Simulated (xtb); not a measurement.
aniline (C6H7N), singlet, geometry from GFN2-xTB. Base run: GFN2-xTB run with xtb.

xtb was given this input:
```
$ xtb mol.xyz --gfn 2 --json

# file mol.xyz
14

N      2.26898850    -0.34589154     0.26581677
C      0.91756321    -0.12718200     0.07978234
C      0.32384857     1.05784892     0.51488921
C     -1.03918263     1.24264988     0.39414758
C     -1.83576132     0.25579586    -0.16255361
C     -1.25309513    -0.92291663    -0.59783701
C      0.10910245    -1.11615687    -0.48096117
H      2.68780582    -1.05943881    -0.30846466
H      2.83930297     0.47425910     0.39407885
H      0.94292242     1.83040004     0.94949780
H     -1.48309267     2.16698132     0.73495964
H     -2.90066566     0.40457570    -0.25771264
H     -1.86492136    -1.69850304    -1.03570909
H      0.56087799    -2.03726852    -0.82217146
```

Variants of this job, named by their change:

```csv
change,ΔE vs base (mEh),HOMO-LUMO gap (eV),dipole (D),G_solv (kcal/mol),SCF cycles
base,0.000,3.96,1.95,-,11
gbsa = chcl3,-8.448,3.94,2.11,-5.36,10
gbsa = methanol,-8.753,3.91,2.28,-5.78,11
file = coord,0.000,3.96,1.95,-,11
alpb = water,___,___,___,___,10
```

What belongs in the gaps?


- alpb = water, ΔE vs base (mEh): -5.505
- alpb = water, HOMO-LUMO gap (eV): 3.85
- alpb = water, dipole (D): 2.52
- alpb = water, G_solv (kcal/mol): -4.19

ALPB and GBSA are two models with their own fitted parameters for each solvent, which aren't always the measured dielectric constant.
